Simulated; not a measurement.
Basis sets compared for Al(SMe2)Me3 (C5H15AlS). Charge 0, multiplicity 1. Geometry PBE-D4/def2-SVP. The program on 2 threads of AMD EPYC 7R13 on a shared host and a share (18 GiB) of an NVIDIA H100 80GB HBM3; times are rough, and most runs start from earlier orbitals.

Cartesian coordinates in Å:
```
Al 0.242 -0.852 -0.623
S -1.300 0.770 0.552
C -0.664 2.382 -0.003
C -0.672 0.722 2.259
H 0.436 2.426 0.112
H -1.154 3.198 0.563
H -0.924 2.470 -1.075
H 0.431 0.815 2.272
H -1.142 1.526 2.858
H -0.961 -0.263 2.671
C 2.020 -0.013 -0.279
H 2.822 -0.700 -0.634
H 2.243 0.171 0.796
H 2.178 0.944 -0.823
C -0.505 -0.674 -2.459
H 0.049 -1.334 -3.164
H -0.422 0.354 -2.874
H -1.573 -0.975 -2.522
C -0.214 -2.474 0.437
H 0.293 -3.365 0.003
H -1.301 -2.706 0.435
H 0.117 -2.421 1.497
```

Binding counts from free atoms (Al doublet, S triplet, C triplet, H doublet) in the same basis, without a counterpoise term.

| level | functions | energy (Eh) | HOMO (eV) | LUMO (eV) | binding per atom (eV) | wall time |
| --- | --- | --- | --- | --- | --- | --- |
| HF/STO-3G | 58 | -828.0334 | -7.99 | 10.72 | 3.78 | 1.5 s |
| HF/6-31G | 101 | -837.3707 | -9.92 | 4.38 | 2.70 | 1.5 s |
| PBE-D4/def2-SVP | 181 | -839.2721 | -5.55 | -0.52 | 3.83 | 2.8 s |
| PBE0-D4/def2-SVP | 181 | -839.3785 | -6.86 | 0.48 | 3.80 | 3.2 s |

Question: Estimate the rows for HF/def2-TZVP, PBE-D4/def2-TZVP, PBE0-D4/def2-TZVP.

Answer: 
```
            level  functions  energy (Eh)  HOMO (eV)  LUMO (eV)  binding per atom (eV)  wall time
     HF/def2-TZVP        319    -837.6329      -9.98       3.16                   2.84        2 s
 PBE-D4/def2-TZVP        319    -839.7215      -5.67      -0.92                   3.81      1.9 s
PBE0-D4/def2-TZVP        319    -839.8172      -6.92       0.06                   3.78        2 s
```
